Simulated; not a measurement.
`N#C[SiH2][SiH2]Cl` + `CS[SiH3]` → `N#C[SiH3]` + `[SiH3]SC[SiH2]Cl`  (redistribution)

Program: an electronic-structure code. Geometries: PBE0-D4/def2-TZVP. ΔE: electronic, gas phase. CBS: MP2 limit from def2 TZ/QZ plus the TZ coupled-cluster correction, frozen cores. This one scheme is used for every species. DFT in def2-TZVPP. B3LYP here is the variant with VWN-RPA as its local correlation; programs differ in this. One conformer a species, not always the lowest.

| level | ΔE (kcal/mol) | difference from CCSD(T)/CBS |
| --- | --- | --- |
| PBE-D4 | 2.8 | 3.2 |
| r2SCAN-D4 | 1.5 | 1.9 |
| PBE0-D4 | 2.1 | 2.5 |
| B3LYP-D4 | 0.2 | 0.6 |
| ωB97X-V | 0.4 | 0.8 |
| ωB97M-V | -1.2 | -0.8 |
| B2PLYP | 0.6 | 1.0 |
| PBE | 4.1 | 4.5 |
| r2SCAN | 1.8 | 2.2 |
| PBE0 | 3.3 | 3.7 |
| B3LYP | 2.3 | 2.7 |
| HF/def2-TZVPP | 0.8 | 1.2 |
| MP2/def2-TZVPP | -1.8 | -1.4 |
| SCS-MP2/def2-TZVPP | -1.4 | -1.0 |
| CCSD/def2-TZVPP | -0.1 | 0.3 |
| CCSD(T)/def2-TZVPP | -0.3 | 0.1 |
| HF/def2-QZVPP | 0.7 | 1.1 |
| MP2/def2-QZVPP | -1.9 | -1.5 |
| SCS-MP2/def2-QZVPP | -1.5 | -1.1 |
| HF/CBS(def2) | 0.7 | 1.1 |
| MP2/CBS(def2) | -1.9 | -1.5 |
| CCSD/CBS(def2) | -0.2 | 0.2 |
| CCSD(T)/CBS | -0.4 | 0 |

Largest T1 diagnostic among the species: 0.013.

From PBE to PBE0 (25 % exact exchange), in def2-TZVPP and without D4, ΔE moves by −0.8 kcal/mol. In def2-TZVPP, CCSD(T) changes the Hartree–Fock value by −1.0 kcal/mol (the triples alone add −0.2 kcal/mol) and MP2 changes it by −2.6 kcal/mol. The D4 term adds −2.1 kcal/mol with B3LYP and −1.2 kcal/mol with PBE0; it sums over pairs of atoms, weighted by their polarisabilities, and B3LYP, whose exchange is more repulsive, gets the larger term.

CCSD(T)/CBS has its own doubt, a few kJ/mol and more with outer-core shells, so smaller differences from it don't rank the levels.

Wall-clock times of runs on species here (6 to 12 atoms): PBE-D4/def2-TZVPP single point (4 runs), 0.7 to 4 s each; B3LYP-D4/def2-TZVPP single point (4 runs), 0.95 to 8 s each; B97M-V/def2-TZVPP single point (3 runs), 2.1 to 8 s each; PBE0-D4/def2-TZVP relaxation (4 runs), 4.7 to 73 s each; PBE0-D4/def2-TZVP vibrational analysis (3 runs), 17 s to 1.8 min each; CCSD(T)/def2-TZVPP single point (4 runs), 4.8 s to 3.3 min each. They ran on 4 threads of Arm Neoverse V2 or Intel Xeon Platinum 8375C. The hosts were shared, so the times are rough. The program was a development build.
